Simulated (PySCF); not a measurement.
Several orderings of computed values.

Each SMILES stands for a single optimised conformer of the isolated species, non-relativistic unless stated; the electronic structure was computed with PySCF and density fitting.

The conformers computed, where there is a choice (atom-mapped SMILES and torsion angles):
- `[CH3:1][CH2:2][CH2:3][CH2:4][n:5]1[cH:6][c:7]([CH3:8])[n:9][n:10]1`: C1–C2–C3–C4 180°, C2–C3–C4–N5 -65°, C3–C4–N5–C6 102°
- `[CH3:1][C@H:2]1[c:3]2[cH:4][c:5]([OH:6])[cH:7][c:8]([F:9])[c:10]21`: H–O6–C5–C4 180°
- `[CH2:1]=[C:2]([CH2:3][CH3:4])[C@H:5]1[CH2:6][O:7][C:8]1=[O:9]`: C1–C2–C3–C4 -102°, C1–C2–C5–C6 77°
- `[CH3:1][c:2]1[n:3][n:4][n:5]([CH:6]([CH3:7])[CH3:8])[c:9]1[CH3:10]`: N4–N5–C6–C7 -61°
- `[CH2:1]=[C:2]=[C:3]([SiH2:4][C:5]#[C:6][CH3:7])[C:8](=[O:9])[OH:10]`: C2–C3–Si4–C5 117°, C2–C3–C8–O9 -5°, H–O10–C8–C3 179°
- `[CH3:1][CH2:2][CH:3]([CH2:4][CH3:5])[C:6](=[O:7])[Cl:8]`: C1–C2–C3–C4 -174°, C2–C3–C4–C5 174°, C2–C3–C6–O7 61°
- `[CH2:1]=[C:2]([CH3:3])[CH2:4][CH2:5][Cl:6]`: C1–C2–C4–C5 108°, C2–C4–C5–Cl6 -178°
- `[CH2:1]=[CH:2][C@H:3]([Cl:4])[CH2:5][CH3:6]`: C1–C2–C3–Cl4 -113°, C2–C3–C5–C6 -175°
- `[CH3:1][O:2][C:3](=[O:4])[CH:5]([CH3:6])[CH3:7]`: C1–O2–C3–O4 -1°, O2–C3–C5–C6 152°
- `[CH3:1][CH2:2][CH2:3][c:4]1[cH:5][cH:6][cH:7][o:8]1`: C1–C2–C3–C4 63°, C2–C3–C4–C5 71°
- `[CH3:1][CH2:2][CH2:3][n:4]1[c:5]([CH3:6])[n:7][n:8][c:9]1[CH3:10]`: C1–C2–C3–N4 180°, C2–C3–N4–C5 88°
- `[CH3:1][c:2]1[cH:3][cH:4][c:5]([C:6](=[O:7])[F:8])[cH:9][cH:10]1`: C4–C5–C6–O7 0°

(1) Rank by HOMO energy, lowest first (PBE0/pcSseg-1 at GFN2-xTB geometries).
A. `C[C@H]1c2cc(O)cc(F)c21`
B. `n1n(cc(n1)C)CCCC`
C. `C#CC1C=C1`
D. `C=C(CC)[C@H]1COC1=O`

(2) By how much do the two ends of that ranking differ?

(3) Rank by dipole moment, highest first (PBE0/pcSseg-1 at GFN2-xTB geometries).
A. `C[C@H]1c2cc(O)cc(F)c21`
B. `CCC(CC)C(=O)Cl`
C. `C=C=C([SiH2]C#CC)C(=O)O`
D. `C#CC1C=C1`
E. `C=C(C)CCCl`
F. `Cc1nnn(C(C)C)c1C`

(4) By how much do the two ends of that ranking differ?

(5) Rank by smallest rotational constant, lowest first (GFN2-xTB).
A. `C=C[C@H](Cl)CC`
B. `COC(=O)C(C)C`
C. `C=C(C)CCCl`
D. `Cc1nnn(C(C)C)c1C`
E. `C#CC1C=C1`

(6) Rank by HOMO–LUMO gap, highest first (PBE0/pcSseg-1 at GFN2-xTB geometries).
A. `Cc1ccc(C(=O)F)cc1`
B. `COC(=O)C(C)C`
C. `C#CC1C=C1`
D. `C=C(C)CCCl`
E. `CCCn1c(C)nnc1C`
F. `CCCc1ccco1`

(7) By how much do the two ends of that ranking differ?

Answers

(1) D (-7.59 eV), C (-7.24 eV), B (-7.07 eV), A (-6.55 eV).

(2) By 1.04 eV, between `C[C@H]1c2cc(O)cc(F)c21` and `C=C(CC)[C@H]1COC1=O`.

(3) F (4.74 D), B (3.04 D), E (2.14 D), C (1.90 D), D (1.19 D), A (0.72 D).

(4) By 4.02 D, between `Cc1nnn(C(C)C)c1C` and `C[C@H]1c2cc(O)cc(F)c21`.

(5) D (0.816 GHz), C (1.093 GHz), A (1.435 GHz), B (1.521 GHz), E (3.382 GHz).

(6) B (8.32 eV), D (7.52 eV), E (7.41 eV), C (6.96 eV), F (6.75 eV), A (5.90 eV).

(7) By 2.42 eV, between `COC(=O)C(C)C` and `Cc1ccc(C(=O)F)cc1`.

Run times: 13 timed runs behind this (PBE0/pcSseg-1 NMR shielding; inputs of 9 to 23 atoms) needed 7.7 s to 2.5 min of wall time each (median 33 s), on one thread of various Arm Neoverse and Intel Xeon processors (where recorded). Some hosts were shared, so the times are rough.
